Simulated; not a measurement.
`C[SiH2]N(C)[SiH3]` + `[NH2][ZnH]` → `C[SiH2][NH][ZnH]` + `CN[SiH3]` at 700 K and 1 bar (ligand exchange at the Si–N bond).

Program: an electronic-structure code. Geometries: PBE0-D4/def2-TZVP. ΔE: electronic, gas phase. CCSD(T)/CBS adds triple-zeta CCSD(T) − MP2 to the extrapolated MP2 energy (def2 sets, frozen cores). Scalar relativity is left out up to krypton. Each species was taken in one conformer, which may not be the lowest.

```
            species  CCSD(T)/CBS energy (Eh)  H − E (kJ/mol)  S (J/(mol·K))
`C[SiH2]N(C)[SiH3]`               -715.62877           430.8          562.7
       `[NH2][ZnH]`              -1834.88092           121.1          319.1
 `C[SiH2][NH][ZnH]`              -2164.46335           280.8          481.3
         `CN[SiH3]`               -386.04948           271.2          396.1
```

H − E and S are ideal-gas, rigid-rotor, harmonic terms from PBE0-D4/def2-TZVP, for one conformer and one mirror image of each species. 1 Eh = 2625.50 kJ/mol, R = 8.31446 J/(mol·K).

Task: By hand: ΔE, ΔH, ΔS and ΔG.

Result: ΔE = (-2164.46335) + (-386.04948) − (-715.62877) − (-1834.88092) = -0.00314 Eh = -8.2 kJ/mol. Δ(H − E) = 280.8 + 271.2 − 430.8 − 121.1 = 0.1, so ΔH = -8.1 kJ/mol. ΔS = 481.3 + 396.1 − 562.7 − 319.1 = -4.4 J/(mol·K). ΔG = -8.1 − 700 × (-4.4)/1000 = -5.0 kJ/mol.

Task: By hand: the equilibrium constant, and the temperature at which ΔG would vanish if ΔH and ΔS stayed fixed.

Result: log₁₀ K = −ΔG/(RT ln 10) = 0.4. ΔG = 0 at ΔH/ΔS = 1841 K, though so small a ΔH makes that figure unsure.

TΔS isn't small against ΔH here. The sign of ΔG lies within the doubt. A doubt of 5 kJ/mol in ΔE shifts log₁₀ K by 0.4 here. Other conformers and mirror images would add mixing entropy, several J/(mol·K) or more a flexible species. Modes under 60 cm⁻¹, often nearly free rotors, make the harmonic entropy too high. These are equilibria of isolated gas molecules and say nothing of rates. Largest T1 diagnostic: 0.016 (customary marks: 0.02 for closed shells, 0.045 for open ones).

Wall-clock times of runs on species here (5 to 16 atoms): PBE0-D4/def2-TZVP relaxation (4 runs), 9 to 52 s each on 2 to 4 threads, plus one NVIDIA H100 GPU for one of the runs; PBE0-D4/def2-TZVP vibrational analysis (4 runs), 24 s to 2.8 min each on 2 to 4 threads, plus one NVIDIA H100 GPU for one of the runs. They ran on AMD EPYC 7R13 or Intel Xeon Platinum 8488C (where recorded). Some hosts and some GPUs were shared with other jobs. The program was a development build.
